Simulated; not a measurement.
Species: the cobalt ion Co4+. Configuration: [Ar] 3d4 4s1 (not the ground configuration). Method: scalar-relativistic Kohn-Sham, MS2 meta-GGA, spin-unpolarised, spherical densities, finite nucleus; meta-GGA in the generalised Kohn-Sham scheme; Fermi nuclear charge, rms radius 3.7875 fm; computed with a radial shooting solver on a logarithmic mesh with Libxc functionals.

Normalised radial functions P(r) = r R(r), r in bohr:

r	3p
0.002403	0.0015
0.003556	0.0031
0.005221	0.0064
0.007665	0.0130
0.01134	0.0266
0.01665	0.0527
0.02445	0.1011
0.03618	0.1873
0.05312	0.3188
0.07799	0.4879
0.1154	0.6319
0.1695	0.5962
0.2488	0.2175
0.3682	-0.5034
0.5406	-1.1252
0.7936	-1.1643
1.175	-0.6633
1.724	-0.2006
2.532	-0.0263
3.747	-0.0009
5.501	0.0000

3p: eigenvalue -135.98 eV, 1 radial node at r = 0.284 bohr, <r> = 0.779 bohr, 90 % of the charge inside 1.18 bohr.

Run time: the run behind this took 0.08 s on one thread of Arm Neoverse N1. The host was shared with other jobs, which can slow a run.
